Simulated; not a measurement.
Results of a calculation; reference values are marked as such.
All-electron atom: Rg I in [Hg] 5f14 6p5.5 6d10 7s1 6f0.5 (fractional occupations, a model configuration).

Code: a radial shooting solver on a logarithmic mesh with Libxc functionals. Model: scalar-relativistic Kohn-Sham, PBE, spin-unpolarised, spherical densities, point nucleus.

Energy parts (Ry):
total: -91845.9385
kinetic: 122819.4181
electron-nucleus: -246035.1626
Hartree: 32715.2876
exchange-correlation: -1345.4816

Orbitals (lengths in bohr, moments of r in powers of bohr):
orbital  occ.  eigenvalue (Ry)    <1/r>      <r^2>
1s          2        -13888.09    187.6  0.0001430
2s          2        -2815.543    44.08   0.002086
2p          6        -2111.654    30.99   0.002181
3s          2        -751.9686    15.64    0.01361
3p          6        -564.3847    12.12    0.01640
3d         10        -451.8017    10.92    0.01400
4s          2        -213.4721    6.814    0.06091
4p          6        -152.9445    5.501    0.07746
4d         10        -110.0967    4.923    0.08358
4f         14        -70.00599    4.565    0.07579
5s          2        -54.77992    3.213     0.2361
5p          6        -34.77244    2.612     0.3189
5d         10        -19.26167    2.227     0.4112
6s          2         -9.77738    1.449     0.9949
5f         14         -5.05807    1.781     0.6195
6p        5.5         -4.51010    1.100      1.599
7s          1         -0.90401   0.5178      6.824
6d         10         -0.80097   0.7244      3.757
6f        0.5         -0.02082  0.03960      775.4

The highest occupied level is 6f at -0.283 eV. Summed over all electrons, <r^2> = 460.8 bohr^2, which gives a Langevin (diamagnetic) susceptibility term of -365 x 10^-6 cm^3/mol. The density falls to 0.001 e/bohr^3 at r = 4.18 bohr.

Empty levels of this run are not shown, since the potential may be unsettled where no density lies.

The run behind this took 2.9 s (wall time) on one thread (processor not recorded).
